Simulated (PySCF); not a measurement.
# Simulated characterisation data

PySCF 2.14.0 with density-fitted response routines calculation with geometry: GFN2-xTB and σ from GIAO-PBE0/pcSseg-1; averaged over atoms made equivalent by symmetry, fast rotation or ring inversion, gas phase, a single conformation, non-relativistic.

References, each an isolated molecule treated in the same way: ¹H (σref 31.72) and ¹³C (σref 186.93) vs TMS. Splittings of carbon signals by F and P are missing where no couplings were computed. Where no couplings were computed, multiplicities follow the n + 1 count of equivalent neighbours, and m marks all less simple cases (inequivalent or close neighbours, rings, F or P nearby). Shifts are as computed. Against solution values, carbons near 30 ppm lie about +3 ppm off and those near 130 ppm about +5 ppm. Of 1211 compounds with measured shifts, 218 miss one by over three times the rms of a fit or turn the order of signals round; such compounds aren't used in these exercises.

**1.** SMILES C/C(=C\CF)C(F)=C=O, C6H6F2O. ¹H NMR (600 MHz, computed): δ 6.05 (m, 1H), 5.80 (m, 2H), 1.45 (s, 3H). ¹³C{¹H} NMR (computed): δ 270.3, 133.2, 128.5, 123.9, 87.0, 13.1.

**2.** `C=Cc1pcpc(C)p1`, C6H7P3. ¹H NMR (600 MHz, computed): δ 10.95 (m, 1H), 7.85 (m, 1H), 7.67 (m, 1H), 5.73 (m, 1H), 3.44 (m, 3H). ¹³C{¹H} NMR (computed): δ 214.7, 208.4, 189.2, 151.3, 119.9, 31.7.

Of two timed runs behind this (PBE0/pcSseg-1 NMR shielding; inputs of 15 to 16 atoms), the shorter needed 26 s of wall time and the longer 50 s, on one thread of Arm Neoverse V1. The hosts were shared with other jobs, which can slow a run.
